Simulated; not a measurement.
Species: U II. Configuration: [Rn] 5f1 6d0.5 7s1.5 7p2 (fractional occupations, a model configuration).

All-electron calculation, scalar-relativistic Kohn-Sham, LDA (Slater exchange, Perdew-Wang correlation), spin-unpolarised, spherical densities, finite nucleus; Fermi nuclear charge, rms radius 5.8571 fm. Program: a radial shooting solver on a logarithmic mesh with Libxc functionals.

Energy parts (hartree):
part                       energy
total                 -27946.5867
kinetic                32809.7952
electron-nucleus      -70634.9553
Hartree                10335.4007
exchange-correlation    -456.8273

Orbitals (lengths in bohr, moments of r in powers of bohr; r(90%) holds 90 % of the orbital's charge):
orbital,occ.,eigenvalue (hartree),<1/r>,r(90%)
1s,2,-4257.645,122.4,0.0253
2s,2,-796.9293,28.87,0.0896
2p,6,-663.0476,24.15,0.0874
3s,2,-201.8732,10.65,0.217
3p,6,-164.6856,9.315,0.228
3d,10,-132.2367,8.646,0.214
4s,2,-52.04740,4.649,0.458
4p,6,-39.88761,4.091,0.498
4d,10,-27.60309,3.696,0.530
4f,14,-14.57556,3.354,0.550
5s,2,-12.23492,2.102,0.940
5p,6,-8.45202,1.816,1.07
5d,10,-4.45458,1.510,1.27
5f,1,-0.83603,1.009,2.02
6s,2,-2.44832,0.9256,2.02
6p,6,-1.47027,0.7562,2.45
6d,0.5,-0.53546,0.5225,3.61
7s,1.5,-0.50099,0.3852,4.68
7p,2,-0.29823,0.2975,6.01

The highest occupied level is 7p at -8.115 eV. The electron density at the nucleus is 6.736e+06 e/bohr^3 (large components only). Summed over all electrons, <r^2> = 106.0 bohr^2, which gives a Langevin (diamagnetic) susceptibility term of -83.9 x 10^-6 cm^3/mol.

Timing: the run behind this took 0.24 s of wall time on one thread (processor not recorded).
